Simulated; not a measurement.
Results of a calculation; reference values are marked as such.
Species: the vanadium ion V3+. Configuration: [Ne] 3s1 3p6 3d2 4d1 (not the ground configuration). Level of theory: Dirac Kohn-Sham, revPBE, spin-unpolarised, spherical densities, finite nucleus; open shells fill j = l - 1/2 first; Fermi nuclear charge, rms radius 3.6002 fm (a radial shooting solver on a logarithmic mesh with Libxc functionals).

Unscreened Slater integrals over Kohn-Sham orbitals (cm^-1). Large and small components are both included. Empty in this configuration: 3d5/2.

F0(4d3/2,4d3/2): 56979
F2(4d3/2,4d3/2): 30063
F0(4d3/2,3d3/2): 75007
F2(4d3/2,3d3/2): 15917
G0(4d3/2,3d3/2): 6034.0
G2(4d3/2,3d3/2): 6525.1
F0(4d3/2,3p3/2): 75760
F2(4d3/2,3p3/2): 14359
G1(4d3/2,3p3/2): 5831.8
G3(4d3/2,3p3/2): 4675.4
F0(4d3/2,3p1/2): 75829
G1(4d3/2,3p1/2): 5941.0
F0(4d3/2,3d5/2): 74988
F2(4d3/2,3d5/2): 15937
G2(4d3/2,3d5/2): 6518.9
G4(4d3/2,3d5/2): 4843.6
F0(3d3/2,3d3/2): 185590
F2(3d3/2,3d3/2): 89206
F0(3d3/2,3p3/2): 193770
F2(3d3/2,3p3/2): 94215
G1(3d3/2,3p3/2): 116310
G3(3d3/2,3p3/2): 71497
F0(3d3/2,3p1/2): 194430
G1(3d3/2,3p1/2): 116870
F0(3d3/2,3d5/2): 185410
F2(3d3/2,3d5/2): 89134
G2(3d3/2,3d5/2): 89080
G4(3d3/2,3d5/2): 56138
F0(3p3/2,3p3/2): 204130
F2(3p3/2,3p3/2): 103200
F0(3p3/2,3p1/2): 204860
G2(3p3/2,3p1/2): 103500
F0(3p3/2,3d5/2): 193570
F2(3p3/2,3d5/2): 94139
G1(3p3/2,3d5/2): 116260
G3(3p3/2,3d5/2): 71466
F0(3p1/2,3p1/2): 205600
F0(3p1/2,3d5/2): 194230
G3(3p1/2,3d5/2): 71702
F0(3d5/2,3d5/2): 185230
F2(3d5/2,3d5/2): 89061
F4(3d5/2,3d5/2): 56126

The run behind this took 0.13 s on one thread (processor not recorded).
